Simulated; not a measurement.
All-electron atom: Br in [Ar] 3d9.75 4s2 4p5.25 (fractional occupations, a model configuration). All-electron calculation, Dirac Kohn-Sham, BP86, spin-unpolarised, spherical densities, finite nucleus; open shells are shared between the two j in proportion to 2j + 1; Fermi nuclear charge, rms radius 4.1629 fm. Program: a radial shooting solver on a logarithmic mesh with Libxc functionals.

Radial electron density D(r) = 4 pi r^2 rho(r):

| r (bohr) | D(r) (e/bohr) |
|---|---|
| 0.00188 | 1.410 |
| 0.002468 | 2.289 |
| 0.003214 | 3.620 |
| 0.004218 | 5.709 |
| 0.005537 | 8.808 |
| 0.007267 | 13.20 |
| 0.009463 | 18.87 |
| 0.01242 | 26.00 |
| 0.0163 | 33.63 |
| 0.0214 | 40.16 |
| 0.02809 | 43.50 |
| 0.03658 | 42.45 |
| 0.04801 | 38.29 |
| 0.06301 | 35.79 |
| 0.08271 | 39.73 |
| 0.1077 | 48.01 |
| 0.1414 | 51.33 |
| 0.1856 | 42.51 |
| 0.2436 | 30.30 |
| 0.3197 | 28.99 |
| 0.4163 | 34.44 |
| 0.5464 | 31.34 |
| 0.7172 | 18.67 |
| 0.9414 | 8.545 |
| 1.226 | 5.439 |
| 1.609 | 4.718 |
| 2.112 | 3.233 |
| 2.772 | 1.486 |
| 3.639 | 0.4449 |
| 4.738 | 0.08551 |
| 6.219 | 0.008719 |

D(r) has 3 maxima, at r = 0.0299, 0.134, 0.447 bohr, and minima at 0.0625, 0.286 bohr, inside which lie 2.09, 11.03 electrons.

The run behind this needed 0.12 s of wall time on one thread (processor not recorded).
